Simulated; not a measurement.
# Molecular dynamics of BCl2FH

Input:

```yaml
crystal:
  periodic: [false, false, false]
  atoms:
    - { symbol: B, position_ang: [0.0, 0.0, -0.107455] }
    - { symbol: F, position_ang: [0.0, 0.0, 1.671948] }
    - { symbol: Cl, position_ang: [1.521797, 0.0, -0.928374] }
    - { symbol: Cl, position_ang: [-1.521797, 0.0, -0.928373] }
    - { symbol: H, position_ang: [0.0, 0.0, 2.792253] }
magnetization:
  spin_polarized: true
  initial_magnetization: 1
basis:
  gaussian: { orbitals: def2-SVP }
hamiltonian:
  xc: pbe0
md:
  timestep: 0.5
  n_steps: 200
  ensemble: nve
  temperature: 300.0
  initial_velocities: maxwell_boltzmann
  seed: 3005
```

Launched with:

```bash
$ dft run input.yaml --threads 2 --pin off --max-ram 3072MiB --backend cpu --events-out ev --progress --plain --runs-dir out
```

It starts at the highest image of a converged band. Of that band: Neighbouring images differ by up to 2.5 eV, so the band resolves the path poorly. A vibrational analysis at the climbing image gives 2 clearly imaginary modes (1395i, 583i cm⁻¹): a point of higher order. A lower path may pass nearby, or the ends, which weren't checked, may share the extra mode.

Output, in part (one step line in 3, the closing report, with atoms numbered from 0):

```
md step     0: t =     0.00 fs  T =   300.0 K  F+E_penalty+E_count = -28431.12607266 eV  E_kin = 0.116334 eV  conserved = -28431.00973866 eV  (43 SCF iters)
md step     3: t =     1.50 fs  T =   314.0 K  F+E_penalty+E_count = -28431.13147549 eV  E_kin = 0.121772 eV  conserved = -28431.00970383 eV  (34 SCF iters)
md step     6: t =     3.00 fs  T =   370.6 K  F+E_penalty+E_count = -28431.15330482 eV  E_kin = 0.143727 eV  conserved = -28431.00957791 eV  (39 SCF iters)
md step     9: t =     4.50 fs  T =   519.6 K  F+E_penalty+E_count = -28431.21079084 eV  E_kin = 0.201488 eV  conserved = -28431.00930266 eV  (37 SCF iters)
md step    12: t =     6.00 fs  T =   866.1 K  F+E_penalty+E_count = -28431.34480582 eV  E_kin = 0.335872 eV  conserved = -28431.00893346 eV  (37 SCF iters)
md step    15: t =     7.50 fs  T =  1549.2 K  F+E_penalty+E_count = -28431.60971372 eV  E_kin = 0.600740 eV  conserved = -28431.00897366 eV  (35 SCF iters)
md step    18: t =     9.00 fs  T =  2595.3 K  F+E_penalty+E_count = -28432.01610429 eV  E_kin = 1.006420 eV  conserved = -28431.00968393 eV  (35 SCF iters)
md step    21: t =    10.50 fs  T =  3833.5 K  F+E_penalty+E_count = -28432.49690288 eV  E_kin = 1.486545 eV  conserved = -28431.01035765 eV  (33 SCF iters)
md step    24: t =    12.00 fs  T =  5047.2 K  F+E_penalty+E_count = -28432.96814074 eV  E_kin = 1.957209 eV  conserved = -28431.01093148 eV  (28 SCF iters)
md step    27: t =    13.50 fs  T =  6022.8 K  F+E_penalty+E_count = -28433.34743849 eV  E_kin = 2.335538 eV  conserved = -28431.01190022 eV  (32 SCF iters)
md step    30: t =    15.00 fs  T =  6446.7 K  F+E_penalty+E_count = -28433.51322719 eV  E_kin = 2.499882 eV  conserved = -28431.01334488 eV  (31 SCF iters)
md step    33: t =    16.50 fs  T =  5948.6 K  F+E_penalty+E_count = -28433.32057518 eV  E_kin = 2.306744 eV  conserved = -28431.01383125 eV  (31 SCF iters)
md step    36: t =    18.00 fs  T =  4647.0 K  F+E_penalty+E_count = -28432.81234407 eV  E_kin = 1.802008 eV  conserved = -28431.01033602 eV  (31 SCF iters)
md step    39: t =    19.50 fs  T =  3871.4 K  F+E_penalty+E_count = -28432.50761263 eV  E_kin = 1.501256 eV  conserved = -28431.00635635 eV  (26 SCF iters)
md step    42: t =    21.00 fs  T =  4811.8 K  F+E_penalty+E_count = -28432.87581934 eV  E_kin = 1.865913 eV  conserved = -28431.00990619 eV  (33 SCF iters)
md step    45: t =    22.50 fs  T =  6400.1 K  F+E_penalty+E_count = -28433.49613068 eV  E_kin = 2.481828 eV  conserved = -28431.01430244 eV  (34 SCF iters)
md step    48: t =    24.00 fs  T =  7075.8 K  F+E_penalty+E_count = -28433.75806071 eV  E_kin = 2.743850 eV  conserved = -28431.01421060 eV  (42 SCF iters)
md step    51: t =    25.50 fs  T =  6601.0 K  F+E_penalty+E_count = -28433.57204160 eV  E_kin = 2.559717 eV  conserved = -28431.01232509 eV  (45 SCF iters)
md step    54: t =    27.00 fs  T =  5489.7 K  F+E_penalty+E_count = -28433.13943048 eV  E_kin = 2.128788 eV  conserved = -28431.01064258 eV  (31 SCF iters)
md step    57: t =    28.50 fs  T =  4292.4 K  F+E_penalty+E_count = -28432.67410757 eV  E_kin = 1.664493 eV  conserved = -28431.00961494 eV  (37 SCF iters)
md step    60: t =    30.00 fs  T =  3373.0 K  F+E_penalty+E_count = -28432.31712262 eV  E_kin = 1.307987 eV  conserved = -28431.00913576 eV  (33 SCF iters)
md step    63: t =    31.50 fs  T =  2913.9 K  F+E_penalty+E_count = -28432.13891999 eV  E_kin = 1.129953 eV  conserved = -28431.00896731 eV  (28 SCF iters)
md step    66: t =    33.00 fs  T =  2982.0 K  F+E_penalty+E_count = -28432.16532703 eV  E_kin = 1.156346 eV  conserved = -28431.00898114 eV  (26 SCF iters)
md step    69: t =    34.50 fs  T =  3569.4 K  F+E_penalty+E_count = -28432.39340360 eV  E_kin = 1.384151 eV  conserved = -28431.00925224 eV  (31 SCF iters)
md step    72: t =    36.00 fs  T =  4570.1 K  F+E_penalty+E_count = -28432.78218773 eV  E_kin = 1.772206 eV  conserved = -28431.00998221 eV  (31 SCF iters)
md step    75: t =    37.50 fs  T =  5718.2 K  F+E_penalty+E_count = -28433.22876945 eV  E_kin = 2.217412 eV  conserved = -28431.01135759 eV  (31 SCF iters)
md step    78: t =    39.00 fs  T =  6542.1 K  F+E_penalty+E_count = -28433.55022886 eV  E_kin = 2.536885 eV  conserved = -28431.01334399 eV  (30 SCF iters)
md step    81: t =    40.50 fs  T =  6435.6 K  F+E_penalty+E_count = -28433.51034420 eV  E_kin = 2.495586 eV  conserved = -28431.01475858 eV  (30 SCF iters)
md step    84: t =    42.00 fs  T =  5162.6 K  F+E_penalty+E_count = -28433.01411916 eV  E_kin = 2.001940 eV  conserved = -28431.01217872 eV  (30 SCF iters)
md step    87: t =    43.50 fs  T =  3831.9 K  F+E_penalty+E_count = -28432.49251767 eV  E_kin = 1.485920 eV  conserved = -28431.00659730 eV  (31 SCF iters)
md step    90: t =    45.00 fs  T =  4160.7 K  F+E_penalty+E_count = -28432.62178133 eV  E_kin = 1.613445 eV  conserved = -28431.00833610 eV  (31 SCF iters)
md step    93: t =    46.50 fs  T =  5652.4 K  F+E_penalty+E_count = -28433.20537937 eV  E_kin = 2.191887 eV  conserved = -28431.01349192 eV  (30 SCF iters)
md step    96: t =    48.00 fs  T =  6578.3 K  F+E_penalty+E_count = -28433.56490571 eV  E_kin = 2.550950 eV  conserved = -28431.01395565 eV  (30 SCF iters)
md step    99: t =    49.50 fs  T =  6457.2 K  F+E_penalty+E_count = -28433.51612615 eV  E_kin = 2.503962 eV  conserved = -28431.01216375 eV  (32 SCF iters)
md step   102: t =    51.00 fs  T =  5703.2 K  F+E_penalty+E_count = -28433.22228222 eV  E_kin = 2.211601 eV  conserved = -28431.01068103 eV  (30 SCF iters)
md step   105: t =    52.50 fs  T =  4768.0 K  F+E_penalty+E_count = -28432.85880792 eV  E_kin = 1.848918 eV  conserved = -28431.00988961 eV  (31 SCF iters)
md step   108: t =    54.00 fs  T =  3916.3 K  F+E_penalty+E_count = -28432.52821080 eV  E_kin = 1.518663 eV  conserved = -28431.00954787 eV  (32 SCF iters)
md step   111: t =    55.50 fs  T =  3269.5 K  F+E_penalty+E_count = -28432.27728488 eV  E_kin = 1.267856 eV  conserved = -28431.00942923 eV  (27 SCF iters)
md step   114: t =    57.00 fs  T =  2871.9 K  F+E_penalty+E_count = -28432.12306644 eV  E_kin = 1.113659 eV  conserved = -28431.00940756 eV  (27 SCF iters)
md step   117: t =    58.50 fs  T =  2732.3 K  F+E_penalty+E_count = -28432.06895502 eV  E_kin = 1.059530 eV  conserved = -28431.00942522 eV  (27 SCF iters)
md step   120: t =    60.00 fs  T =  2844.2 K  F+E_penalty+E_count = -28432.11239618 eV  E_kin = 1.102928 eV  conserved = -28431.00946769 eV  (27 SCF iters)
md step   123: t =    61.50 fs  T =  3190.9 K  F+E_penalty+E_count = -28432.24689924 eV  E_kin = 1.237351 eV  conserved = -28431.00954844 eV  (29 SCF iters)
md step   126: t =    63.00 fs  T =  3738.8 K  F+E_penalty+E_count = -28432.45955192 eV  E_kin = 1.449813 eV  conserved = -28431.00973922 eV  (32 SCF iters)
md step   129: t =    64.50 fs  T =  4418.1 K  F+E_penalty+E_count = -28432.72339864 eV  E_kin = 1.713248 eV  conserved = -28431.01015046 eV  (32 SCF iters)
md step   132: t =    66.00 fs  T =  5086.3 K  F+E_penalty+E_count = -28432.98333512 eV  E_kin = 1.972383 eV  conserved = -28431.01095191 eV  (31 SCF iters)
md step   135: t =    67.50 fs  T =  5483.7 K  F+E_penalty+E_count = -28433.13867970 eV  E_kin = 2.126472 eV  conserved = -28431.01220804 eV  (31 SCF iters)
md step   138: t =    69.00 fs  T =  5252.5 K  F+E_penalty+E_count = -28433.05002576 eV  E_kin = 2.036823 eV  conserved = -28431.01320285 eV  (31 SCF iters)
md step   141: t =    70.50 fs  T =  4241.1 K  F+E_penalty+E_count = -28432.65631304 eV  E_kin = 1.644614 eV  conserved = -28431.01169883 eV  (31 SCF iters)
md step   144: t =    72.00 fs  T =  3160.6 K  F+E_penalty+E_count = -28432.23324894 eV  E_kin = 1.225635 eV  conserved = -28431.00761412 eV  (32 SCF iters)
md step   147: t =    73.50 fs  T =  3327.1 K  F+E_penalty+E_count = -28432.29783268 eV  E_kin = 1.290176 eV  conserved = -28431.00765702 eV  (32 SCF iters)
md step   150: t =    75.00 fs  T =  4725.7 K  F+E_penalty+E_count = -28432.84432535 eV  E_kin = 1.832518 eV  conserved = -28431.01180731 eV  (31 SCF iters)
md step   153: t =    76.50 fs  T =  6016.5 K  F+E_penalty+E_count = -28433.34646695 eV  E_kin = 2.333086 eV  conserved = -28431.01338079 eV  (31 SCF iters)
md step   156: t =    78.00 fs  T =  6468.8 K  F+E_penalty+E_count = -28433.52094298 eV  E_kin = 2.508489 eV  conserved = -28431.01245439 eV  (31 SCF iters)
md step   159: t =    79.50 fs  T =  6220.7 K  F+E_penalty+E_count = -28433.42349577 eV  E_kin = 2.412265 eV  conserved = -28431.01123073 eV  (31 SCF iters)
md step   162: t =    81.00 fs  T =  5629.1 K  F+E_penalty+E_count = -28433.19330540 eV  E_kin = 2.182870 eV  conserved = -28431.01043545 eV  (32 SCF iters)
md step   165: t =    82.50 fs  T =  4962.0 K  F+E_penalty+E_count = -28432.93421054 eV  E_kin = 1.924178 eV  conserved = -28431.01003218 eV  (32 SCF iters)
md step   168: t =    84.00 fs  T =  4370.0 K  F+E_penalty+E_count = -28432.70445390 eV  E_kin = 1.694600 eV  conserved = -28431.00985430 eV  (31 SCF iters)
md step   171: t =    85.50 fs  T =  3933.5 K  F+E_penalty+E_count = -28432.53504311 eV  E_kin = 1.525331 eV  conserved = -28431.00971184 eV  (32 SCF iters)
md step   174: t =    87.00 fs  T =  3718.9 K  F+E_penalty+E_count = -28432.45160217 eV  E_kin = 1.442114 eV  conserved = -28431.00948837 eV  (27 SCF iters)
md step   177: t =    88.50 fs  T =  3814.7 K  F+E_penalty+E_count = -28432.48849698 eV  E_kin = 1.479263 eV  conserved = -28431.00923419 eV  (32 SCF iters)
md step   180: t =    90.00 fs  T =  4308.8 K  F+E_penalty+E_count = -28432.68013174 eV  E_kin = 1.670880 eV  conserved = -28431.00925191 eV  (31 SCF iters)
md step   183: t =    91.50 fs  T =  5185.9 K  F+E_penalty+E_count = -28433.02097599 eV  E_kin = 2.010972 eV  conserved = -28431.01000434 eV  (31 SCF iters)
md step   186: t =    93.00 fs  T =  6180.7 K  F+E_penalty+E_count = -28433.40863445 eV  E_kin = 2.396763 eV  conserved = -28431.01187151 eV  (30 SCF iters)
md step   189: t =    94.50 fs  T =  6682.6 K  F+E_penalty+E_count = -28433.60604181 eV  E_kin = 2.591371 eV  conserved = -28431.01467034 eV  (30 SCF iters)
md step   192: t =    96.00 fs  T =  5918.2 K  F+E_penalty+E_count = -28433.31062705 eV  E_kin = 2.294960 eV  conserved = -28431.01566739 eV  (29 SCF iters)
md step   195: t =    97.50 fs  T =  3990.7 K  F+E_penalty+E_count = -28432.55715278 eV  E_kin = 1.547529 eV  conserved = -28431.00962370 eV  (30 SCF iters)
md step   198: t =    99.00 fs  T =  3055.0 K  F+E_penalty+E_count = -28432.18944823 eV  E_kin = 1.184659 eV  conserved = -28431.00478954 eV  (31 SCF iters)
md step   200: t =   100.00 fs  T =  3835.8 K  F+E_penalty+E_count = -28432.49639205 eV  E_kin = 1.487453 eV  conserved = -28431.00893931 eV  (28 SCF iters)
Total energy: -28432.49642743 eV, -1044.8749714699 hartree
Atom 0 at    -0.027378    -0.055908    -0.013050 Å, force     0.751875     1.117278   -15.661537 eV/Å
Atom 1 at     0.007988    -0.132323     1.104115 Å, force     0.239064    -1.141634    16.337025 eV/Å
Atom 2 at     1.452729     0.015720    -0.960403 Å, force     0.774640    -0.006794    -0.111422 eV/Å
Atom 3 at    -1.441448     0.018678    -0.963020 Å, force    -1.765580     0.031143    -0.564066 eV/Å
Atom 4 at    -0.253689     1.883824    14.826993 Å, force     0.000001     0.000007    -0.000000 eV/Å
Dipole moment:    -0.071479    -0.016672     0.203005 e Å
```

All steps were run. The conserved energy stayed within 1.3 meV per atom of its start (net change 0.16 meV per atom), so the integration is sound. The kinetic energy rose, since the run started high on the potential surface and went downhill. It ends in pieces (BCl2F + H), so much of that is their flight and rotation, not heat. A run of 0.1 ps of so small a system gives no equilibrium averages.

Between its relaxed ends the band would form F2–H5 and break B1–F2. These pairs go: F2–H5 1.12 → 13.87 Å, B1–F2 1.78 → 1.12 Å. In the last frame they stand as before the step (other bonds may differ from the relaxed reactants and products). It ends as BCl2F + H. Pairs count as bonded within 1.25 times the sum of covalent radii (0.12 Å more for H–H).

Last frame:

```xyz
5
Properties=species:S:1:pos:R:3
B -0.027 -0.056 -0.013
F 0.008 -0.132 1.104
Cl 1.453 0.016 -0.960
Cl -1.441 0.019 -0.963
H -0.254 1.884 14.827
```

The run took 5.7 min on 2 threads of Arm Neoverse V1, with other jobs on the host, peak memory 0.17 GiB.
